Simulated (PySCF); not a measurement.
Isomers of C5H10F2O2Si, mass 168.042 u with the commonest isotopes. The calculation used PBE0/pcSseg-1 in PySCF (dipole) on a GFN2-xTB geometry, gas phase. One conformer each, none proved a minimum here; rigid rotors.

Question: Order these by rotational constant A, largest first.
A. `[CH3:1][O:2][C@@H:3]1[C@H:4]([SiH3:5])[C@H:6]1[O:7][CH:8]([F:9])[F:10]` with C1–O2–C3–C4 151°, C4–C6–O7–C8 -77°, C6–O7–C8–F9 -80°
B. `[CH3:1][CH2:2][C@:3]1([CH:4]([F:5])[F:6])[CH2:7][O:8][SiH2:9][O:10]1` with C1–C2–C3–C4 -64°, C2–C3–C4–F5 -55°, C2–C3–C7–O8 -97°, C3–C7–O8–Si9 -19°, C7–O8–Si9–O10 8°, O8–Si9–O10–C3 7°
C. `[F:1][CH:2]([F:3])[O:4][CH2:5][O:6][SiH:7]1[CH2:8][CH2:9][CH2:10]1` with F1–C2–O4–C5 -156°, C2–O4–C5–O6 62°, O4–C5–O6–Si7 55°, C5–O6–Si7–C8 179°, O6–Si7–C8–C9 -130°, Si7–C8–C9–C10 16°, C8–C9–C10–Si7 -16°, O6–Si7–C10–C9 118°

Answer: C (2833 MHz), A (1634 MHz), B (1566 MHz).

Question: Order these by rotational constant C, smallest first.
A. `[CH3:1][CH2:2][C@:3]([F:4])([SiH2:5][F:6])[C:7](=[O:8])[O:9][CH3:10]` with C1–C2–C3–F4 -62°, C2–C3–Si5–F6 44°, C2–C3–C7–O8 65°, C3–C7–O9–C10 -178°
B. `[CH3:1][O:2][C@@H:3]1[C@H:4]([SiH3:5])[C@H:6]1[O:7][CH:8]([F:9])[F:10]` with C1–O2–C3–C4 151°, C4–C6–O7–C8 -77°, C6–O7–C8–F9 -80°
C. `[CH3:1][CH2:2][C@:3]1([CH:4]([F:5])[F:6])[CH2:7][O:8][SiH2:9][O:10]1` with C1–C2–C3–C4 -64°, C2–C3–C4–F5 -55°, C2–C3–C7–O8 -97°, C3–C7–O8–Si9 -19°, C7–O8–Si9–O10 8°, O8–Si9–O10–C3 7°
D. `[F:1][CH:2]([F:3])[O:4][CH2:5][O:6][SiH:7]1[CH2:8][CH2:9][CH2:10]1` with F1–C2–O4–C5 -156°, C2–O4–C5–O6 62°, O4–C5–O6–Si7 55°, C5–O6–Si7–C8 179°, O6–Si7–C8–C9 -130°, Si7–C8–C9–C10 16°, C8–C9–C10–Si7 -16°, O6–Si7–C10–C9 118°

Answer: D (479.8 MHz), B (500.0 MHz), A (681.4 MHz), C (786.4 MHz).

Question: Order these by rotational constant B, smallest first.
A. `[CH3:1][CH2:2][C@:3]1([CH:4]([F:5])[F:6])[CH2:7][O:8][SiH2:9][O:10]1` with C1–C2–C3–C4 -64°, C2–C3–C4–F5 -55°, C2–C3–C7–O8 -97°, C3–C7–O8–Si9 -19°, C7–O8–Si9–O10 8°, O8–Si9–O10–C3 7°
B. `[CH3:1][O:2][C@@H:3]1[C@H:4]([SiH3:5])[C@H:6]1[O:7][CH:8]([F:9])[F:10]` with C1–O2–C3–C4 151°, C4–C6–O7–C8 -77°, C6–O7–C8–F9 -80°
C. `[CH3:1][CH2:2][C@:3]([F:4])([SiH2:5][F:6])[C:7](=[O:8])[O:9][CH3:10]` with C1–C2–C3–F4 -62°, C2–C3–Si5–F6 44°, C2–C3–C7–O8 65°, C3–C7–O9–C10 -178°
D. `[F:1][CH:2]([F:3])[O:4][CH2:5][O:6][SiH:7]1[CH2:8][CH2:9][CH2:10]1` with F1–C2–O4–C5 -156°, C2–O4–C5–O6 62°, O4–C5–O6–Si7 55°, C5–O6–Si7–C8 179°, O6–Si7–C8–C9 -130°, Si7–C8–C9–C10 16°, C8–C9–C10–Si7 -16°, O6–Si7–C10–C9 118°

Answer: D (502.9 MHz), B (600.6 MHz), C (806.9 MHz), A (985.4 MHz).

```
                            SMILES  point group  Ia (u·Å²)  Ib (u·Å²)  Ic (u·Å²)      κ  μa (D)  μb (D)  μc (D)
                FC(F)OCO[SiH]1CCC1           C1     178.42    1004.97    1053.29  -0.98    2.30    1.09    0.48
          CC[C@]1(C(F)F)CO[SiH2]O1           C1     322.79     512.88     642.66  -0.49    0.49    1.70    0.16
CO[C@@H]1[C@H]([SiH3])[C@H]1OC(F)F           C1     309.37     841.41    1010.76  -0.82    2.18    0.16    0.26
         CC[C@](F)([SiH2]F)C(=O)OC           C1     320.00     626.30     741.70  -0.72    1.95    0.45    0.16
```

Run times: 4 timed runs behind this (PBE0/pcSseg-1 NMR shielding; inputs of 20 atoms) took 50 s to 2.2 min of wall time each, on one thread of various Arm Neoverse and Intel Xeon processors. The hosts were shared with other jobs, which can slow a run.
